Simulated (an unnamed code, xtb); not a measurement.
One start relaxed at several levels (xtb for GFN2-xTB, else the unnamed code in def2-TZVP; the unnamed code runs restricted): C2H9NSi (intended: SMILES C[C@H](N)[SiH3]), torsions set: H5-C1-C2-Si4 = 60 deg, Si4-C2-N3-H9 = 60 deg, N3-C2-Si4-H11 = 180 deg.

```xyz
13

C      1.0868    -0.9071    -0.5304
C      0.1333     0.2870    -0.4818
N      0.7793     1.4229     0.1733
Si    -1.4279    -0.1805     0.4554
H      0.6078    -1.7691    -1.0430
H      1.3624    -1.2144     0.5007
H      2.0191    -0.6345    -1.0699
H     -0.1538     0.5654    -1.5203
H      1.0204     1.1429     1.1522
H      0.0774     2.1934     0.2629
H     -2.0744    -1.3231    -0.2070
H     -1.0793    -0.5469     1.8360
H     -2.3511     0.9640     0.4722
```
Charge 0, spin multiplicity 1.

Bonds are judged by distance (1.2 times the sum of covalent radii, 1.32 for bridging hydrogen, 1.5 where pieces are held stiffly; atoms across a flat four-ring of two O, N, S or halogen bridges, and doubly bridged s-block atoms, are not joined).

```tsv
level	first stationary point	lowering from it (kcal/mol)	final structure	point group	C–C bonds (Å)	C–N bonds (Å)	C–Si bonds (Å)	lowest mode (cm⁻¹)	rough cost (core-s, shared machine)
GFN2-xTB	minimum	0.0	same bonds	C1	1.526	1.466	1.922	120	-
PBE	minimum	0.0	same bonds	C1	1.529	1.481	1.913	152	300
PBE0	minimum	0.0	same bonds	C1	1.520	1.468	1.898	154	500
```

GFN2-xTB: Another start of this set ends 0.99 kcal/mol lower at this level (same bonds; that end against this one: another conformation, C–C–N–H torsions 58/60° against 64/177°; C1).
PBE0: Another start of this set ends 0.33 kcal/mol lower at this level (same bonds; that end against this one: another conformation, C–C–N–H torsions 58/60° against 64/178°; C1).
